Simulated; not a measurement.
Starting geometry of a relaxation: CH2AlN, drawn as [CH2]1[N]=[Al]1.

```xyz
5

N      0.4960    -0.1919     1.1023
C     -0.2517     0.0184    -0.1309
Al     1.3879     0.1166    -0.4621
H     -0.7951    -0.9026    -0.4262
H     -0.8372     0.9595    -0.0831
```
Charge 0, spin multiplicity 1.

### Question
Describe the outcome of relaxing it with PBE/def2-TZVP, restricted.

### Answer
After 12 energy evaluations the energy has fallen by 487.5 kJ/mol and it rearranges. Against the intended bonding: No longer counted as bonds: C2–Al3 (1.68 → 3.07 Å). The end point (C2v): minimum.

Final geometry:
```xyz
5

N      0.6304     0.0381     0.0243
C     -0.6230    -0.0389    -0.0239
Al     2.4364     0.1520     0.0936
H     -1.1695    -1.0021     0.0658
H     -1.2744     0.8509    -0.1598
```

Bonds are judged by distance (1.2 times the sum of covalent radii, 1.32 for bridging hydrogen, 1.5 where pieces are held stiffly; atoms across a flat four-ring of two O, N, S or halogen bridges, and doubly bridged s-block atoms, are not joined).
